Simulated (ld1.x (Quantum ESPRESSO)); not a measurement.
thorium (Th): one change to a TM potential, before and after

ld1.x (Quantum ESPRESSO) 7.5 input, shortened:

```
&input
   title='Th', zed=90., rel=2, dft='PBE', iswitch=3,
   config='[Rn] 5f0 6d2 7s2 7p0', rel_dist='average'
 /
 &inputp
   pseudotype=2, tm=.true., lloc=-1, rcloc=1.20,
   nlcc=.true., rcore=1.20
 /
4
7S  1  0   2.00   0.00  2.90  2.90  0.0
7P  2  1   0.00   0.00  3.70  3.70  0.0
6D  3  2   2.00   0.00  4.10  4.10  0.0
5F  4  3   0.00   0.00  1.50  1.50  0.0
 &test
   configts(1)='5f0 6d2 7s2 7p0'
 /
```

Open shells are filled in proportion to 2j + 1 (rel_dist='average').

All-electron outer shells of the reference configuration (PBE, scalar-relativistic, ld1.x):

```tsv
shell	level (eV)	outermost node (bohr)	outermost maximum (bohr)
6s	-45.89	0.81	1.42
6p	-23.33	0.93	1.67
7s	-4.41	1.82	3.53
5f	-3.80	0.46	1.15
6d	-3.08	1.13	2.43
7p	-1.25	2.27	4.89
```

Change: all radii but the core radius scaled by about 1.20 (s 3.50, p 4.46, d 4.94, f 1.80 bohr); local potential all-electron potential smoothed inside 1.44 bohr (lloc = -1).

Cutoffs: the cutoffs (Ry, on a coarse ladder) from which the occupation-weighted sum of valence levels, in a spherical-Bessel basis at the reference potential, stays within 10 and 1 mRy of its value at 400 Ry; they do not see the model core or the augmentation charge, which bear on the density cutoff. Errors are all-electron minus pseudo energies relative to the spin-unpolarised reference configuration.

Task: Predict the effect on cutoff, ghosts and configuration errors.

Result: The potential gets softer (8 Ry and 18 Ry → 8 Ry and 10 Ry); the bound ghosts move from d, p, s to p, s; the number of tests that count goes from 6 to 5; of the 4 tests that both files solve, the error grows in 2 and shrinks in 1 by more than 15 % and 0.3 meV (median size 22.6 → 19.4 meV). A larger radius leaves more room for a smooth pseudo-wave, so fewer plane waves are needed.

| quantity | base | changed |
| --- | --- | --- |
| cutoff, loose | 8 Ry | 8 Ry |
| cutoff, tight | 18 Ry | 10 Ry |
| loose cutoff by channel (10 mRy a level) | s 8 Ry, d 8 Ry | s 6 Ry, d 8 Ry |
| bound ghosts | s, p1/2, p3/2, d5/2, d3/2 | s, p3/2, p1/2 |
| tests counted (converged, no solver errors) | 6 of 7 | 5 of 7 |
| error for 5f0 6d2 7s1 7p0, meV [ΔE 6.89 eV] | -5.4 | -10.0 |
| error for 5f0 6d2 7s0 7p0, meV [ΔE 19.07 eV] | -56 | -75 |
| error for 5f0 6d3 7s1 7p0, meV [ΔE 1.42 eV] | -21 | -17 |
| error for 5f0 6d1 7s2 7p0, meV [ΔE 6.19 eV] | -24 | -22 |

Base: The cutoffs count occupied waves only; the empty 5f level needs 90 Ry at the loose tolerance. Tests not counted: 5f0 6d1 7s0 7p0 (solver errors, printed error -5.0 eV). Changed file: The cutoffs count occupied waves only; the empty 5f level needs 70 Ry at the loose tolerance. Tests not counted: 5f1 6d1 7s2 7p0 (solver errors, printed error -16.4 eV); 5f0 6d2 7s0 7p2 (solver errors, printed error -41.7 eV). A true bound ghost makes a file unfit for plane-wave use even where its test errors are small: the radial tests pick states by their node count and pass the ghost by. Where a test does run into it, the solver fails or the error is huge.

Time and hardware: of two timed runs behind this, the shorter took 3.4 s of wall time and the longer 3.5 s, on one thread (processor not recorded).
